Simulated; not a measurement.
CH5BClN, closed shell: harmonic vibrations.

The input file, in.yaml:

```yaml
crystal:
  periodic: [false, false, false]
  atoms:
    - {symbol: B, position_ang: [-0.356715, 0.340167, 0.355738]}
    - {symbol: Cl, position_ang: [-0.023525, -1.316335, -2.866009]}
    - {symbol: N, position_ang: [-1.312211, 0.442175, -0.436815]}
    - {symbol: H, position_ang: [-0.519039, -0.616391, -1.881230]}
    - {symbol: C, position_ang: [0.865587, 0.155895, 1.254156]}
    - {symbol: H, position_ang: [-2.178054, 0.667824, -0.868172]}
    - {symbol: H, position_ang: [1.756354, 0.577964, 0.784182]}
    - {symbol: H, position_ang: [1.048253, -0.904107, 1.442759]}
    - {symbol: H, position_ang: [0.719351, 0.652909, 2.215591]}
basis:
  gaussian: {orbitals: def2-TZVP}
hamiltonian: {xc: pbe0, dispersion: d4}
phonons: {temperatures: {t_min: 298.15, t_max: 900, t_step: 200}}
```

Launched with

```bash
dft run in.yaml --threads 4 --pin off --events-out ev --progress --plain --max-ram 9574MiB
```

The run's output:

```
Functional definition: PBE0
  name "PBE0"
  cite "Adamo & Barone, J. Chem. Phys. 110, 6158 (1999) doi:10.1063/1.478522"
  cite "Perdew, Burke & Ernzerhof, Phys. Rev. Lett. 77, 3865 (1996) doi:10.1103/PhysRevLett.77.3865"
  parent pbe
  parameter a = 0.25
  parameter kappa = 0.804
  parameter beta = 0.06672455060314922
  exchange = (1 - a)*pbe_x(kappa = kappa, mu = beta*pi^2/3) + a*exact_x
  correlation = pbe_c(beta = beta)
992 factors; their error is unknown
mean field evaluation 1: about -15792.0374 eV, gradient 7.0e1 eV
mean field evaluation 2: about -15781.4237 eV, gradient 9.2e1 eV
mean field evaluation 4: about -15801.6105 eV, gradient 3.8e0 eV
mean field evaluation 8: about -15801.6426 eV, gradient 3.3e-2 eV
mean field evaluation 16: about -15801.6786 eV, gradient 2.4e-5 eV
mean field -15801.67856415 eV, -580.7009764699 hartree, gradient 2.4e-5 eV, S^2 0.000000; 0 other end points of the search recorded, 0 dependent functions left out
the calculation of the forces begins
reference -15801.67859475 eV, -580.7009775947 hartree; 20, 20 occupied and 140, 140 virtual orbitals, 992 factors
these checks for a lower state are left out or cut short: stability, starts, cluster_reference, orbital_swaps, neighbouring_geometries, increment
992 factors; their error is unknown
WARN: phonons: modes at or below zero, which the zero-point energy, F, S and C_V leave out: 1, the lowest at -32.38 cm⁻¹. A minimum has none, and a first-order saddle one
Total energy: -15801.79489058 eV, -580.7052513874 hartree
Atom 0 at    -0.356715     0.340167     0.355738 Å, force     0.000845    -0.000095     0.000513 eV/Å
Atom 1 at    -0.023525    -1.316335    -2.866009 Å, force    -0.000078     0.000165     0.000201 eV/Å
Atom 2 at    -1.312211     0.442175    -0.436815 Å, force    -0.000911     0.000268    -0.000965 eV/Å
Atom 3 at    -0.519039    -0.616391    -1.881230 Å, force     0.000136    -0.000243     0.000022 eV/Å
Atom 4 at     0.865587     0.155895     1.254156 Å, force    -0.000417     0.000395     0.000781 eV/Å
Atom 5 at    -2.178054     0.667824    -0.868172 Å, force     0.000067    -0.000024     0.000196 eV/Å
Atom 6 at     1.756354     0.577964     0.784182 Å, force     0.000162     0.000192    -0.000187 eV/Å
Atom 7 at     1.048253    -0.904107     1.442759 Å, force     0.000079    -0.000248     0.000007 eV/Å
Atom 8 at     0.719351     0.652909     2.215591 Å, force     0.000118    -0.000408    -0.000567 eV/Å
Dipole moment:     0.003100     0.285360     0.619044 e Å
Vibrations: -32.38 37.91 141.41 324.36 345.36 372.74 417.36 484.28 642.95 839.91 901.56 902.88 1327.02 1446.29 1447.10 1994.32 2623.68 3062.67 3142.18 3143.69 3866.22 cm⁻¹, zero-point energy 1.702546 eV

[the SCF lines of later steps are left out]
```

The run took about 67 s on 4 CPU threads of an Arm Neoverse V1 (shared host).
